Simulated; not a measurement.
A nudged elastic band was laid between two geometries of C₂H₅B₂NO (11 atoms, charge 0, multiplicity 1).

Method: RKS revPBE-D4/STO-3G.

```
movable images  : 7
climbing image  : yes
spring          : 5.0 eV/Å²
optimiser       : quadratic models (default)
start path      : IDPP
force threshold : 0.03 eV/Å
iteration limit : 60
end points      : relaxed
```

Image 0:

```xyz
11
Properties=species:S:1:pos:R:3
C 2.787 -0.037 0.142
C 1.696 -0.589 -0.003
B 0.317 -1.192 -0.170
B -1.039 -0.206 -0.086
N -0.865 1.190 0.147
O -2.304 -0.784 -0.246
H 3.766 0.423 0.268
H 0.253 -2.363 -0.354
H 0.084 1.614 0.264
H -1.627 1.910 0.221
H -3.003 -0.024 -0.163
```

Image 8:

```xyz
11
Properties=species:S:1:pos:R:3
C 2.781 -0.036 0.146
C 1.693 -0.592 -0.001
B 0.315 -1.196 -0.170
B -1.040 -0.207 -0.085
N -0.859 1.190 0.140
O -2.308 -0.782 -0.235
H 3.759 0.429 0.273
H 0.250 -2.366 -0.360
H -1.616 1.914 0.213
H 0.094 1.608 0.251
H -3.004 -0.019 -0.151
```

Which bonds break or form, and what moves?

No bond is made or broken. The height of N5 over the plane of its neighbours goes from 0.00 to 0.00 Å. The two ends are copies of one structure, up to a mirror image or an exchange of like atoms.

What energy profile does the band end with?

The forces met the threshold. The highest image is number 4 of 0 to 8, 63.4 kJ/mol above the ends, which have the same energy within 2 meV. A vibrational analysis at the climbing image gives one clearly imaginary mode, 312i cm⁻¹: a first-order saddle point. Limits of this set-up: minimal basis.

```tsv
image	path coordinate (Å)	energy (kJ/mol)	height of N5 over the plane of its neighbours (Å)
0	0.00	0.0	0.00
1	1.06	2.0	0.02
2	2.12	6.8	0.06
3	3.18	35.5	0.32
4	4.24	63.4	0.48
5	5.54	26.3	0.24
6	6.84	8.9	-0.03
7	8.14	2.9	-0.03
8	9.44	0.0	0.00
```

What is the geometry of the highest image?


```xyz
11
Properties=species:S:1:pos:R:3:forces:R:3
C 2.831 -0.266 -0.248 0.00 -0.01 0.01
C 1.645 -0.482 -0.497 -0.01 0.02 -0.01
B 0.179 -0.731 -0.756 0.00 -0.01 0.00
B -0.959 -0.290 0.356 0.00 0.01 0.00
N -1.404 1.184 0.292 0.00 -0.01 0.00
O -1.555 -1.058 1.319 0.00 0.00 0.01
H 3.884 -0.083 -0.035 0.00 0.00 0.00
H -0.136 -1.067 -1.852 0.00 0.00 0.00
H -0.513 1.776 0.354 0.00 0.00 0.00
H -1.694 1.380 -0.721 0.00 0.00 0.00
H -2.213 -0.421 1.809 0.00 0.00 0.00
```

What are the harmonic wavenumbers there?

312i, 72, 107, 176, 309, 339, 373, 547, 602, 729, 759, 797, 823, 877, 969, 1010, 1120, 1206, 1284, 1532, 1790, 2188, 2904, 3365, 3515, 3524, 3577 cm⁻¹.

The run took 6.9 min on 1 thread of Arm Neoverse V2 (shared host), peak memory 0.095 GiB.
